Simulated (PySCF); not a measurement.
Here is a job for PySCF.
```python
from pyscf import gto, scf, ci

mol = gto.Mole()
mol.atom = '''
    C     1.524343    0.560931    0.314908
    C     0.044534    0.876769    0.100162
    S    -0.855375   -0.671745   -0.236502
    H    -1.442752   -0.785433    0.974973
    H    -0.042398    1.421991   -0.870869
    H     2.053462    1.500953    0.524441
    H     1.646050   -0.089133    1.189398
    H     2.058378    0.073345   -0.524334
'''
mol.basis = 'def2-svp'
mol.charge = -1
mol.spin = 0
mol.verbose = 4
mol.max_memory = 1800
mol.build()

mf = scf.RHF(mol)
mf.kernel()

myci = ci.CISD(mf, frozen=7)
myci.kernel()
print('E(CISD) = %.10f' % myci.e_tot)
```

Q: What does this run give for the nuclear repulsion energy, SCF-reference HOMO-LUMO gap, total energy?

A: 
The nuclear repulsion energy is 98.4596 Eh. The SCF-reference HOMO-LUMO gap is 10.85 eV and the total energy is -476.3073 Eh. The gap is specific to this basis: the anion's LUMO lies above zero, so it is unbound, and def2-SVP has no diffuse functions. Adding them would lower the LUMO and shrink the gap.
